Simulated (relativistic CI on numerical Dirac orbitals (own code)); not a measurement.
## Forbidden transitions in Fr60+

Calculated at this level of theory: Dirac-Coulomb-Breit CI, separate exchange-only KLI orbitals for each configuration, model QED, unscaled Slater integrals (own radial code, finite nucleus).

Configuration list (outside the closed core [Ne]): 3s2 3p6 3d9, 3s2 3p5 3d10, 3s 3p6 3d10, 3s2 3p6 3d8 4s, 3s2 3p6 3d8 4p, 3s2 3p4 3d10 4s, 3s2 3p6 3d8 4d, 3s2 3p4 3d10 4p, 3s2 3p5 3d9 4s, 3s2 3p6 3d8 4f, 3s2 3p4 3d10 4d, 3s2 3p5 3d9 4p, 3s 3p5 3d10 4s, 3s2 3p6 3d7 4s2, 3s 3p5 3d10 4p, 3s2 3p5 3d9 4d. Levels of other configurations are missing.

| λ vac (Å) | Lower | Upper | Type | A (s⁻¹) | log gf |
| --- | --- | --- | --- | --- | --- |
| 3.8820 | 3s2 3p6 3d9 2D_5/2 [1] | 3s2 3p5 3d9 4p 2P_1/2 [133] | E2 | 9.90e+10 | -3.35 |
| 3.8914 | 3s2 3p6 3d9 2D_3/2 [2] | 3s2 3p6 3d8 4d 4P_1/2 [188] | E2 | 1.09e+11 | -3.31 |
| 3.8935 | 3s2 3p6 3d9 2D_3/2 [2] | 3s2 3p6 3d8 4d 2F_7/2 [186] | E2 | 4.46e+10 | -3.09 |
| 3.9020 | 3s2 3p6 3d9 2D_5/2 [1] | 3s2 3p6 3d8 4d 4G_9/2 [118] | E2 | 1.83e+10 | -3.38 |
| 3.9055 | 3s2 3p6 3d9 2D_3/2 [2] | 3s2 3p5 3d9 4p 2G_7/2 [179] | E2 | 7.98e+10 | -2.84 |
| 3.9246 | 3s2 3p6 3d9 2D_3/2 [2] | 3s2 3p6 3d8 4d 2D_3/2 [175] | E2 | 1.61e+11 | -2.83 |
| 3.9396 | 3s2 3p6 3d9 2D_5/2 [1] | 3s2 3p6 3d8 4d 4F_3/2 [109] | E2 | 5.77e+10 | -3.27 |
| 3.9426 | 3s2 3p6 3d9 2D_5/2 [1] | 3s2 3p6 3d8 4d 2H_9/2 [108] | E2 | 1.38e+11 | -2.49 |
| 3.9435 | 3s2 3p6 3d9 2D_5/2 [1] | 3s2 3p6 3d8 4d 4F_5/2 [107] | E2 | 6.41e+10 | -3.05 |
| 3.9452 | 3s2 3p6 3d9 2D_5/2 [1] | 3s2 3p5 3d9 4p 4D_7/2 [105] | E2 | 7.87e+10 | -2.83 |
| 4.0448 | 3s2 3p6 3d9 2D_5/2 [1] | 3s2 3p6 3d8 4d 2D_5/2 [87] | E2 | 2.95e+10 | -3.36 |
| 4.0610 | 3s2 3p6 3d9 2D_3/2 [2] | 3s2 3p6 3d8 4d 2F_7/2 [141] | E2 | 5.90e+10 | -2.93 |
| 4.0646 | 3s2 3p6 3d9 2D_5/2 [1] | 3s2 3p6 3d8 4d 2P_3/2 [84] | E2 | 1.06e+11 | -2.98 |
| 4.0652 | 3s2 3p6 3d9 2D_3/2 [2] | 3s2 3p6 3d8 4d 2F_5/2 [137] | E2 | 8.30e+10 | -2.91 |
| 4.0735 | 3s2 3p6 3d9 2D_5/2 [1] | 3s2 3p6 3d8 4d 2F_7/2 [81] | E2 | 4.53e+10 | -3.04 |
| 4.0786 | 3s2 3p6 3d9 2D_5/2 [1] | 3s2 3p6 3d8 4d 2D_5/2 [80] | E2 | 5.14e+10 | -3.11 |
| 4.0828 | 3s2 3p6 3d9 2D_5/2 [1] | 3s2 3p6 3d8 4d 4F_9/2 [79] | E2 | 7.58e+10 | -2.72 |
| 4.0908 | 3s2 3p6 3d9 2D_5/2 [1] | 3s2 3p6 3d8 4d 2P_3/2 [74] | E2 | 4.58e+10 | -3.34 |
| 4.8074 | 3s2 3p6 3d9 2D_5/2 [1] | 3s2 3p6 3d8 4s 2G_9/2 [19] | E2 | 1.88e+10 | -3.19 |
| 5.1227 | 3s2 3p6 3d9 2D_5/2 [1] | 3s2 3p6 3d8 4s 2F_7/2 [7] | E2 | 4.09e+10 | -2.89 |

Terms are leading LS components. Brackets give the number of a level in order of energy, since labels repeat. The list gives strong lines, with weight on those to low levels, among the lowest 200 of 499 levels, so that lines to higher ones, which can be the strongest, are missing. Levels whose partners in the same complex of configurations lie outside the list can be far off, and so can their lines. Rates are taken at the computed energies, electric ones in the length gauge.

At this charge energies of transitions that change n are usually good to better than 1 %, and those within a shell (Δn = 0) to a few per cent.

LS names give the leading component of a level, which can be under half, so a name can repeat, a term be missing and a line seem to break the LS rules.

Timing: the run behind this took 0.83 s (wall time) on one thread (processor not recorded).
